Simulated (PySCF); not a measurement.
# Exact mass, isotope pattern and composition

Species: C2H9AlOSi.

Calculated from isotope tables alone.

**Question.** Find the molar and monoisotopic masses of C2H9AlOSi.

**Answer.** For C2H9AlOSi, with standard atomic weights, 1 × 26.982 + 2 × 12.011 + 1 × 15.999 + 1 × 28.085 + 9 × 1.008 = 104.160 g/mol. From the most abundant isotopes (27Al, 12C, 16O, 28Si, 1H), 1 × 26.981539 + 2 × 12.000000 + 1 × 15.994915 + 1 × 27.976927 + 9 × 1.007825 = 104.0238 u.

**Question.** What cluster does the molecular ion M+• show when like nominal masses merge?

**Answer.** 
```csv
nominal mass,m/z (centroid),relative intensity
104,104.0233,100.0
105,105.0241,7.4
106,106.0208,3.7
```

Lines under 0.1 % of the tallest are left out. One electron mass, 0.00055 u, is taken off. Abundances used (%; other tables differ somewhat): 12C 98.93, 13C 1.07; 16O 99.757, 17O 0.038, 18O 0.205; 28Si 92.2297, 29Si 4.6832, 30Si 3.0872; 1H 99.9885, 2H 0.0115.

**Question.** What resolving power m/Δm just matches the spacing of the species with one 29Si and with one 13C?

**Answer.** They lie 0.00379 u apart at mass 105.02, so m/Δm is about 28000.

**Question.** Which singly substituted isotopologues are there?

**Answer.** Intensity in % of the monoisotopic species:

```csv
isotope,mass shift (u),m/z,intensity (%)
29Si,+0.99957,105.0228,5.08
13C,+1.00335,105.0266,2.16
17O,+1.00422,105.0275,0.04
2H,+1.00628,105.0295,0.10
30Si,+1.99684,106.0201,3.35
18O,+2.00425,106.0275,0.21
```

Species under 0.02 % are left out.

**Question.** Give the mass fraction of each element.

**Answer.** Al 25.90 %, C 23.06 %, O 15.36 %, Si 26.96 %, H 8.71 %.

**Question.** Which m/z would the protonated, sodiated and deprotonated molecule have?

**Answer.** [M+H]+ 105.0311, [M+Na]+ 127.0130, [M−H]− 103.0165, for the monoisotopic species (arithmetic only; whether such ions form is another matter).

**Question.** Protons, neutrons, electrons, and exact less nominal mass of the monoisotopic species?

**Answer.** 56 protons, 48 neutrons and 56 electrons; 104.0238 − 104 = +0.0238 u.

Run time: the PBE0-D3(BJ)/def2-SVP geometry optimisation behind this (14 atoms in its input) took 81 s of wall time on one thread of Intel Xeon at 2.5 GHz, with a peak memory of 0.49 GiB. The host was shared with other jobs.
